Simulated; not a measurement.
Species: W11+. Configuration: [Kr] 4d10 4f12 5s2 5p3 (not the ground configuration). Method: scalar-relativistic Kohn-Sham, BLYP, spin-polarised, spherical densities, finite nucleus; open shells are filled with parallel spins first (spin-orbit coupling, left out, can overturn this in heavy ions); Fermi nuclear charge, rms radius 5.3658 fm; computed with a radial shooting solver on a logarithmic mesh with Libxc functionals.

Unscreened Slater integrals over Kohn-Sham orbitals (hartree). They are taken over the spin-up orbitals.

integral,value
"F0(5p,5p)",0.83555
"F2(5p,5p)",0.45675
"F0(5p,4f)",1.0104
"F2(5p,4f)",0.33940
"G2(5p,4f)",0.13456
"G4(5p,4f)",0.11486
"F0(5p,5s)",0.87349
"G1(5p,5s)",0.59436
"F0(5p,4d)",1.0273
"F2(5p,4d)",0.31877
"G1(5p,4d)",0.090599
"G3(5p,4d)",0.090484
"F0(4f,4f)",1.6429
"F2(4f,4f)",0.81461
"F4(4f,4f)",0.51830
"F6(4f,4f)",0.37499
"F0(4f,5s)",1.0915
"G3(4f,5s)",0.16066
"F0(4f,4d)",1.7032
"F2(4f,4d)",0.83977
"F4(4f,4d)",0.54173
"G1(4f,4d)",0.96963
"G3(4f,4d)",0.62301
"G5(4f,4d)",0.44447
"F0(5s,5s)",0.91970
"F0(5s,4d)",1.1124
"G2(5s,4d)",0.12335
"F0(4d,4d)",1.7852
"F2(4d,4d)",0.90883
"F4(4d,4d)",0.60992

Derived for the open shells (J is the average intra-shell exchange parameter used in DFT+U). 4f: F4/F2 = 0.636, F6/F2 = 0.460, J = (286 F2 + 195 F4 + 250 F6)/6435 = 0.06648 hartree. 5p: J = F2/5 = 0.09135 hartree.

Cost: the calculation behind this took 0.23 s of wall time on one thread (processor not recorded).
